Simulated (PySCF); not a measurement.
Cartesian coordinates in Å; atom numbers follow the order of the lines, from 1:
```xyz
17

Zr   -0.2994   -0.4389   -1.5740
C     0.3591    0.5048    0.6229
C     1.2480    1.7043    0.6674
C    -1.0609    0.5105    0.5780
C    -1.5077   -0.8342    0.5320
C    -0.3725   -1.6763    0.5547
C     0.7797   -0.8512    0.6092
H     2.2179    1.4991    0.1926
H     1.4397    2.0016    1.7114
H     0.7872    2.5633    0.1584
H    -1.6917    1.3976    0.5809
H    -2.5440   -1.1645    0.4625
H    -0.3866   -2.7645    0.5139
H     1.8145   -1.1892    0.6345
H     1.5218   -0.4485   -1.9782
H    -1.1460    1.1572   -2.0399
H    -1.1876   -1.9716   -2.1661
```

Geometry: PBE0-D3(BJ)/def2-SVP; GIAO shifts from PySCF 2.14, gas phase, scalar relativity only through the core potential, averaged over equivalent atoms.

At wB97X-D/pcSseg-1 (def2-TZVP on Zr) (192 basis functions, 39 s wall time on 1 thread of an Arm Neoverse V1, shared host):
| atoms | δ (ppm) |
| --- | --- |
| C2 | 139.4 |
| C5/C6 | 119.1 |
| C4/C7 | 110.0 |
| C3 | 15.5 |
| H11/H14 | 6.86 |
| H12/H13 | 6.52 |
| H15/H16/H17 | 4.89 |
| H8/H9/H10 | 2.03 |

δ = σ(ref) − σ, references computed at the same level: ¹³C (σref 184.54) and ¹H (σref 31.38) vs TMS.

Q: Estimate the result of repeating the calculation with PBE0/pcSseg-1 (def2-TZVP on Zr).

A: 
```json
{"atoms": "C2", "δ at PBE0/pcSseg-1 (def2-TZVP on Zr)": "139.1", "change": "-0.3"}
{"atoms": "C5/C6", "δ at PBE0/pcSseg-1 (def2-TZVP on Zr)": "118.3", "change": "-0.8"}
{"atoms": "C4/C7", "δ at PBE0/pcSseg-1 (def2-TZVP on Zr)": "108.1", "change": "-1.9"}
{"atoms": "C3", "δ at PBE0/pcSseg-1 (def2-TZVP on Zr)": "15.6", "change": "+0.1"}
{"atoms": "H11/H14", "δ at PBE0/pcSseg-1 (def2-TZVP on Zr)": "6.77", "change": "-0.09"}
{"atoms": "H12/H13", "δ at PBE0/pcSseg-1 (def2-TZVP on Zr)": "6.48", "change": "-0.04"}
{"atoms": "H15/H16/H17", "δ at PBE0/pcSseg-1 (def2-TZVP on Zr)": "4.91", "change": "+0.02"}
{"atoms": "H8/H9/H10", "δ at PBE0/pcSseg-1 (def2-TZVP on Zr)": "2.05", "change": "+0.02"}
```

References, each an isolated molecule treated in the same way: TMS for ¹³C (σ = 184.41 ppm) and ¹H (σ = 31.27 ppm).

The largest change is at C4/C7 (carbon bonded to 2 C, Zr, H). Cost: 192 basis functions, 40 s wall time on 1 thread of an Arm Neoverse V1, shared host. The order of the carbon signals is the same at both levels.

Zr is described by an effective core potential, so it has no shielding of its own here; spin–orbit effects on the atoms bonded to it, which can be large, are absent, and the values of these neighbours are rough.
